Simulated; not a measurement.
Values are calculated unless marked as measured or tabulated.
Am, 95 electrons, occupied as [Xe] 4f14 5d10 5f7 6s1.5 6p6 7s2 7p0.5 (fractional occupations, a model configuration).

Code: a radial shooting solver on a logarithmic mesh with Libxc functionals. Model: Dirac Kohn-Sham, PW91, spin-unpolarised, spherical densities, finite nucleus; open shells are shared between the two j in proportion to 2j + 1; Fermi nuclear charge, rms radius 5.9048 fm.

Energy parts (hartree):
| part | energy |
|---|---|
| total | -30497.5248 |
| kinetic | 37960.7992 |
| electron-nucleus | -79267.7618 |
| Hartree | 11319.8731 |
| exchange-correlation | -510.4354 |

Orbitals (lengths in bohr, moments of r in powers of bohr):
| orbital | occ. | eigenvalue (hartree) | <r> | <1/r> | small-component weight |
|---|---|---|---|---|---|
| 1s1/2 | 2 | -4596.943 | 0.01302 | 129.8 | 1.37e-01 |
| 2s1/2 | 2 | -869.2529 | 0.05379 | 33.07 | 3.26e-02 |
| 2p1/2 | 2 | -840.2398 | 0.04333 | 33.08 | 3.28e-02 |
| 2p3/2 | 4 | -675.0464 | 0.05397 | 23.66 | 2.73e-02 |
| 3s1/2 | 2 | -221.7404 | 0.1402 | 11.99 | 1.12e-02 |
| 3p1/2 | 2 | -208.2711 | 0.1314 | 11.91 | 1.12e-02 |
| 3p3/2 | 4 | -169.8892 | 0.1505 | 9.417 | 9.60e-03 |
| 3d3/2 | 4 | -148.3795 | 0.1295 | 9.321 | 9.50e-03 |
| 3d5/2 | 6 | -140.7326 | 0.1351 | 8.835 | 9.10e-03 |
| 4s1/2 | 2 | -57.59243 | 0.3039 | 5.146 | 4.13e-03 |
| 4p1/2 | 2 | -51.41213 | 0.3015 | 5.040 | 4.03e-03 |
| 4p3/2 | 4 | -41.24309 | 0.3387 | 4.183 | 3.41e-03 |
| 4d3/2 | 4 | -31.36507 | 0.3341 | 4.007 | 3.20e-03 |
| 4d5/2 | 6 | -29.51427 | 0.3451 | 3.836 | 3.05e-03 |
| 4f5/2 | 6 | -16.51160 | 0.3313 | 3.581 | 2.71e-03 |
| 4f7/2 | 8 | -16.01601 | 0.3367 | 3.517 | 2.65e-03 |
| 5s1/2 | 2 | -13.00391 | 0.6270 | 2.307 | 1.37e-03 |
| 5p1/2 | 2 | -10.53645 | 0.6494 | 2.196 | 1.27e-03 |
| 5p3/2 | 4 | -8.03546 | 0.7291 | 1.874 | 1.05e-03 |
| 5d3/2 | 4 | -4.40474 | 0.8088 | 1.653 | 8.50e-04 |
| 5d5/2 | 6 | -4.03221 | 0.8368 | 1.587 | 8.01e-04 |
| 6s1/2 | 1.5 | -1.95907 | 1.384 | 0.9667 | 3.31e-04 |
| 6p1/2 | 2 | -1.23839 | 1.546 | 0.8556 | 2.64e-04 |
| 6p3/2 | 4 | -0.83995 | 1.801 | 0.7168 | 1.94e-04 |
| 5f5/2 | 3 | -0.21917 | 1.297 | 1.043 | 3.76e-04 |
| 7s1/2 | 2 | -0.18040 | 3.863 | 0.3248 | 3.94e-05 |
| 5f7/2 | 4 | -0.17530 | 1.346 | 1.010 | 3.56e-04 |
| 6d3/2 | 0 | -0.10754 | 3.053 | 0.4279 | 6.70e-05 |
| 6d5/2 | 0 | -0.08739 | 3.301 | 0.3961 | 5.70e-05 |
| 7p1/2 | 0.166667 | -0.07388 | 5.150 | 0.2428 | 2.09e-05 |
| 7p3/2 | 0.333333 | -0.04926 | 6.235 | 0.2003 | 1.43e-05 |

The highest occupied level is 7p3/2 at -1.341 eV. The configuration is held as typed, so some empty levels lie below it. The density falls to 0.001 e/bohr^3 at r = 5.33 bohr. Summed over all electrons, <r^2> = 109.1 bohr^2, which gives a Langevin (diamagnetic) susceptibility term of -86.4 x 10^-6 cm^3/mol. The electron density at the nucleus is 7.882e+06 e/bohr^3.

Run on one thread of a shared host, so times are rough (Arm Neoverse V2): 0.23 s of CPU time, 0.23 s wall, 16 iterations on 2440 mesh points.
